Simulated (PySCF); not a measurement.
How methods differ on the ionisation energy of Np⁵⁸⁺

Np⁵⁸⁺ [Ar] 3d10 4s2 4p5 [4p1/2^2 4p3/2^3, M_J = 3/2] → Np⁵⁹⁺ [Ar] 3d10 4s2 4p4 [4p1/2^2 4p3/2^2, M_J = 2], as a difference of total energies. Computed with PySCF 2.14 in an even-tempered Gaussian basis (16 s from 9.9 bohr⁻², ratio 2.8; 14 p from 13 bohr⁻², ratio 2.8; 8 d from 23 bohr⁻², ratio 2.8; 4 f from 57 bohr⁻², ratio 3), with the two-component X2C-1e Hamiltonian. Correlated levels: [Ne] frozen; the 78 highest virtual spinors dropped. "Screened" scales the spin-orbit matrix elements by Boettger's factors to mimic the two-electron term; Breit and QED terms are absent.

| method | ionisation energy (eV) |
| --- | --- |
| GHF (spin-free) | 3869.4 |
| GMP2 (spin-free) | 3870.8 |
| GHF (screened spin-orbit) | 3784.0 |
| GMP2 (screened spin-orbit) | 3785.4 |

Breit and QED terms and the two-electron picture change are absent.

The spin-free rows relax to the high-spin LS determinant and lack the spin-orbit shift.

The labels give the starting determinants; with spin-orbit coupling the two ends relaxed to ⟨J²⟩ = 3.75, ⟨L²⟩ = 2.19, ⟨S²⟩ = 0.94 and ⟨J²⟩ = 6.00, ⟨L²⟩ = 3.45, ⟨S²⟩ = 1.53.

For comparison: 3792 ± 6 eV (theoretical estimate listed by NIST; NIST Atomic Spectra Database, ionization energies).
